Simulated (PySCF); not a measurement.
H₇Si₃ (SMILES [SiH2][SiH2][SiH3]), doublet, at a GFN2-xTB geometry; PySCF with B3LYP/cc-pVDZ.

Starting point, a job that works:

Input for PySCF:
```python
from pyscf import gto, scf, dft

mol = gto.M(
    atom='''
Si    1.93979745    0.47165961    0.10091883
Si    0.05332804   -0.63234908   -0.54160016
Si   -1.87730055    0.14500050    0.46169226
H     3.28672394    0.02470814   -0.26281169
H     1.98987865    1.93358010    0.02028201
H    -0.17751861   -0.71822834   -2.00276084
H     0.27841266   -2.04606664   -0.17893111
H    -2.94853390   -0.85021347    0.52993420
H    -2.43260727    1.30498691   -0.23887599
H    -1.61790441    0.57087873    1.83901062
''',
    basis='cc-pvdz',
    spin=1,
    verbose=3,
)

mf = dft.UKS(mol)
mf.xc = 'b3lyp'
mf.kernel()
mf.analyze()
```

It converges to -872.67390 Eh.

Edit:
```diff
     basis='cc-pvdz',
-    spin=1,
+    spin=2,
 )
```

### Question
Predict the outcome of the edited job.

### Answer
spin was given the multiplicity 2S+1, but PySCF reads 2S. The run stops with an error: `RuntimeError: Electron number 49 and spin 2 are not consistent`.

Edit:
```diff
     atom='''
-Si    1.93979745    0.47165961    0.10091883
+Si    1.93979745    0.47165961
```

### Question
Predict the outcome of the edited job.

### Answer
The z coordinate of atom 1 was lost. The run stops with an error: `ValueError: Zmatrix format error at L1 Si    0.05332804   -0.63234908   -0.54160016`.

Edit:
```diff
     spin=1,
+    unit='Bohr',
 )
```

### Question
What does the program do after this edit?

### Answer
unit='Bohr' was typed over coordinates in ångström. The run ends without an error, but with the wrong result: -865.78956 Eh against -872.67390 Eh for the correct input (6.88 Eh). Signs: nuclear repulsion 349.46 Eh in place of 184.93 Eh.
